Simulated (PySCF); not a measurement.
What does the PBE0-D3(BJ)/def2-SVP structure of `FCc1ccc(Cl)o1` look like in three dimensions?

```
atom  x, y, z in Å
F1     2.3331    0.7378    1.2176
C2     1.9014    0.3401   -0.0266
C3     0.4515    0.0563   -0.0463
C4    -0.2776   -1.0970    0.0138
C5    -1.6534   -0.7172    0.0098
C6    -1.6411    0.6468   -0.0474
Cl7   -2.8992    1.7835   -0.0879
O8    -0.3917    1.1243   -0.0826
H9     2.1421    1.1418   -0.7444
H10    2.4457   -0.5724   -0.3169
H11    0.1252   -2.1068    0.0602
H12   -2.5330   -1.3537    0.0427
```

Any rigid rotation of these coordinates is as good. Atoms count from 1 in this order. The 5-membered ring C3–C4–C5–C6–O8 has internal angles of 104.9° to 111.5° (sum 540°, against 540° for a flat polygon); it is planar, 0.00 Å rms from its mean plane, widest ring torsion 0°. The C–C distances run from 1.365 Å (C5–C6, aromatic) to 1.478 Å (C2–C3, drawn single), a spread of 0.113 Å. The 2 C–O bonds span 1.338 Å (C6–O8, aromatic) to 1.361 Å (C3–O8, aromatic), a spread of 0.023 Å.

Bonds between heavy atoms (Å): F1–C2 1.376, C2–C3 1.478, C3–C4 1.366, C4–C5 1.427, C5–C6 1.365, C6–Cl7 1.696, C6–O8 1.338, C3–O8 1.361.

Computed, not measured: PBE0-D3(BJ)/def2-SVP geometry optimisation, gas phase in PySCF.

Point group: C1 (no symmetry element, even within 0.4 Å). No PBE0-D3(BJ)/def2-SVP frequencies stand behind this structure, so it isn't proved a minimum. The numbers are those of one conformer (F1–C2–C3–C4 -100°).

The PBE0-D3(BJ)/def2-SVP geometry optimisation behind this (12 atoms in its input) took 2.1 min (wall time) on one thread of Arm Neoverse N1, with a peak memory of 0.52 GiB. The host was shared with other jobs.
